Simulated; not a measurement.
Reaction (substitution at a C–In bond): `C[NH][In]([CH3])[F]` + `[CH3][SnH]([OH])[OH]` → `C[O][SnH]([CH3])[OH]` + `C[NH][InH][F]`

Gas-phase electronic energies from the program, PBE0-D4/def2-TZVP geometries. CBS: MP2 limit from def2 TZ/QZ plus the TZ coupled-cluster correction, frozen cores. DFT in def2-TZVPP. B3LYP here is the variant with VWN-RPA as its local correlation; programs differ in this. Elements past krypton have def2 core potentials. For In, Sn outer-core shells are correlated without core-valence functions, which leaves a few kJ/mol of doubt a bond. Each species was taken in one conformer, which may not be the lowest.

Task: Is it downhill or uphill in electronic energy at CCSD(T)/CBS, and by how much? (An estimate is asked.)

Result: the program gave: Uphill: ΔE = +0.97 eV.

Task: What do these levels give: PBE-D4, PBE0-D4, B3LYP-D4, ωB97X-V, PBE, r2SCAN, PBE0, B3LYP, HF/def2-TZVPP, CCSD(T)/def2-TZVPP, SCS-MP2/def2-QZVPP, HF/CBS(def2)? (Estimate.)

Result: the program gave: PBE-D4 0.89, PBE0-D4 0.89, B3LYP-D4 0.85, ωB97X-V 0.85, PBE 0.90, r2SCAN 0.89, PBE0 0.90, B3LYP 0.88, HF/def2-TZVPP 0.77, CCSD(T)/def2-TZVPP 0.94, SCS-MP2/def2-QZVPP 0.98, HF/CBS(def2) 0.77 eV.

Largest T1 diagnostic among the species: 0.016.

In def2-TZVPP, CCSD(T) changes the Hartree–Fock value by +0.16 eV (the triples alone add +0.01 eV) and MP2 changes it by +0.27 eV.

Wall-clock times of runs on species here (9 to 13 atoms): PBE-D4/def2-TZVPP single point (4 runs), 1.8 to 39 s each on 2 to 4 threads, plus one NVIDIA H100 GPU for one of the runs; PBE0-D4/def2-TZVP vibrational analysis (3 runs), 95 s to 2.1 min each on 2 to 4 threads, plus one NVIDIA H100 GPU for one of the runs. The processor was AMD EPYC 7R13 (where recorded). Some hosts and some GPUs were shared, and the program was a development build.
